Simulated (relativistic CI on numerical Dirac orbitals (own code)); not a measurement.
Inner-shell lines of Cs XLII

Method of calculation: Dirac-Coulomb-Breit CI, separate exchange-only KLI orbitals for each configuration, model QED (radiative potential, 1s self-energy scaled to tabulated hydrogen-like ionisation energies), valence Slater integrals scaled by 0.85 (own radial code, finite nucleus).

CI space (outside the closed core 1s2 2s2): 2p6 3s2 3p2, 2p5 3s2 3p2 3d, 2p5 3s2 3p2 4s, 2p5 3s2 3p2 4d, 2p5 3s 3p3 4s, 2p6 3s 3p3. Levels of other configurations are missing.

The table holds the strongest lines. The upper levels have an inner-shell vacancy. Auger decay, open to those above the ionisation limit, is not computed, and radiative decays to configurations outside the model are missing too. Absolute energies can be off by a few tenths of a per cent, and at this charge the scaling can make term splittings too narrow, so close lines can change order. LS names give the leading component, which can be well under half, for lower levels too. Brackets number the levels in order of energy.

```tsv
E (eV)	Upper	Lower	A (s⁻¹)	gA (s⁻¹)
4633.8	2p5 3s2 3p2 3d 3D°_3 [103]	2p6 3s2 3p2 3P_2 [4]	1.47e+14	1.03e+15
4638.8	2p5 3s2 3p2 3d 3D°_1 [23]	2p6 3s2 3p2 3P_0 [1]	6.30e+14	1.89e+15
4642.7	2p5 3s2 3p2 3d 1F°_3 [72]	2p6 3s2 3p2 1D_2 [3]	4.62e+14	3.23e+15
4643.9	2p5 3s2 3p2 3d 1D°_2 [73]	2p6 3s2 3p2 1D_2 [3]	5.75e+14	2.87e+15
4644.5	2p5 3s2 3p2 3d 3S°_1 [69]	2p6 3s2 3p2 3P_1 [2]	5.60e+14	1.68e+15
4645.5	2p5 3s2 3p2 3d 3D°_2 [70]	2p6 3s2 3p2 3P_1 [2]	3.42e+14	1.71e+15
4645.5	2p5 3s2 3p2 3d 3D°_3 [111]	2p6 3s2 3p2 3P_2 [4]	3.54e+14	2.47e+15
4645.8	2p5 3s2 3p2 3d 1P°_1 [115]	2p6 3s2 3p2 1S_0 [5]	6.77e+14	2.03e+15
4646.5	2p5 3s2 3p2 3d 3P°_2 [112]	2p6 3s2 3p2 3P_2 [4]	2.60e+14	1.30e+15
4646.9	2p5 3s2 3p2 3d 1P°_1 [75]	2p6 3s2 3p2 1D_2 [3]	6.29e+14	1.89e+15
4651.7	2p5 3s2 3p2 3d 3P°_1 [113]	2p6 3s2 3p2 3P_2 [4]	6.09e+14	1.83e+15
4651.9	2p5 3s2 3p2 3d 3P°_2 [114]	2p6 3s2 3p2 3P_2 [4]	3.16e+14	1.58e+15
4962.3	2p5 3s2 3p2 3d 3D°_3 [130]	2p6 3s2 3p2 1D_2 [3]	2.37e+14	1.66e+15
4968.6	2p5 3s2 3p2 3d 3P°_2 [159]	2p6 3s2 3p2 3P_2 [4]	2.66e+14	1.33e+15
4970.9	2p5 3s2 3p2 3d 3D°_1 [119]	2p6 3s2 3p2 3P_0 [1]	4.39e+14	1.32e+15
4977.0	2p5 3s2 3p2 3d 3P°_1 [138]	2p6 3s2 3p2 1D_2 [3]	3.63e+14	1.09e+15
4977.9	2p5 3s2 3p2 3d 3D°_3 [164]	2p6 3s2 3p2 3P_2 [4]	3.77e+14	2.64e+15
5936.6	2p5 3s2 3p2 4d 3D°_3 [335]	2p6 3s2 3p2 3P_2 [4]	1.48e+14	1.04e+15
5938.8	2p5 3s2 3p2 4d 1F°_3 [271]	2p6 3s2 3p2 1D_2 [3]	1.44e+14	1.01e+15
6287.7	2p5 3s2 3p2 4d 3D°_3 [453]	2p6 3s2 3p2 3P_2 [4]	1.39e+14	9.72e+14
```

Run time: the calculation behind this needed 1.9 s on one thread (processor not recorded).
